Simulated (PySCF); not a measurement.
Electric field gradients and quadrupole coupling constants

C6H11F3OP (charge +1).
Geometry (GFN2-xTB, Å), atoms numbered from 1 in this order:
```
atom  x, y, z in Å
C1     1.7659   -0.8990    1.5548
C2     1.3443   -0.2388    0.4825
C3     2.1423    0.0639   -0.7441
P4    -0.3551    0.3750    0.4640
C5    -0.5621    2.1526    0.0885
O6    -1.9533    2.2234    0.2681
C7    -1.4225   -0.4832   -0.7483
C8    -1.2663   -1.9753   -0.4891
F9    -1.1856   -2.1834    0.8430
F10   -2.2609   -2.7016   -0.9596
F11   -0.1251   -2.4350   -1.0078
H12    1.1317   -1.0920    2.4052
H13    2.7710   -1.2835    1.6094
H14    2.2087    1.1397   -0.9091
H15    1.6915   -0.3929   -1.6253
H16    3.1489   -0.3315   -0.6394
H17   -0.9563    0.2102    1.6896
H18   -0.2493    2.4052   -0.9347
H19    0.0012    2.7676    0.8028
H20   -2.2799    3.1309    0.2149
H21   -1.1369   -0.2520   -1.7790
H22   -2.4627   -0.1807   -0.5872
```

Field gradients from the PBE0/pcSseg-1 density (PySCF, non-relativistic), principal values in atomic units, ordered |Vxx| ≤ |Vyy| ≤ |Vzz|:

| atom | Vxx | Vyy | Vzz |
| --- | --- | --- | --- |
| O6 | 0.0506 | 2.0001 | -2.0507 |

Q: Find the asymmetry η = (Vxx − Vyy)/Vzz and the couplings χ = eQV/h (234.96 MHz × Q in barn × V in au), with Q(17O) = −0.0256 b.

A: 
| atom | environment | nucleus | η | χzz (MHz) | χxx (MHz) | χyy (MHz) |
| --- | --- | --- | --- | --- | --- | --- |
| O6 | alcohol oxygen | 17O | 0.95 | 12.33 | -0.30 | -12.03 |

At O6 η is above 0.9: Vyy and Vzz are nearly equal in size and opposite in sign, so a small change could swap them and flip the sign of χzz. 

Q: What is Vzz at O6 in SI units (1 au = 9.71736 × 10²¹ V/m²)?

A: -2.0507 au = -19.927 × 10²¹ V/m².

Q: And the gradient at the other heavy atoms, for which no coupling is worked out here?

A: 
```tsv
atom	environment	Vzz (au)	η
C1	terminal =CH2 carbon	0.464	0.03
C2	fully substituted alkene carbon	-0.278	0.08
C3	allylic carbon	0.148	0.34
P4	phosphonium phosphorus	0.162	0.64
C5	carbinol carbon (C–OH)	0.305	0.83
C7	sp3 carbon bound to phosphorus	0.182	0.80
C8	CF3 carbon	-0.369	0.16
F9	fluorine of a CF3 group	2.852	0.05
F10	fluorine of a CF3 group	2.968	0.05
F11	fluorine of a CF3 group	2.933	0.04
```

Were the hydrogens deuterons (Q(2H) = 0.00286 b), χzz would run from 136 kHz (H17) to 304 kHz (H20).

The structure is a single GFN2-xTB conformer in the gas phase; no vibrational or solvent corrections. GFN2-xTB bond lengths can be off by several hundredths of an ångström, more for odd bonds, and the gradients follow them. With a basis this small, the couplings can be 20 % off.

These values come from a run that also computed NMR shieldings. The run took about 4 min of CPU time (with the writing of density and orbital grids) (one thread, shared machine).
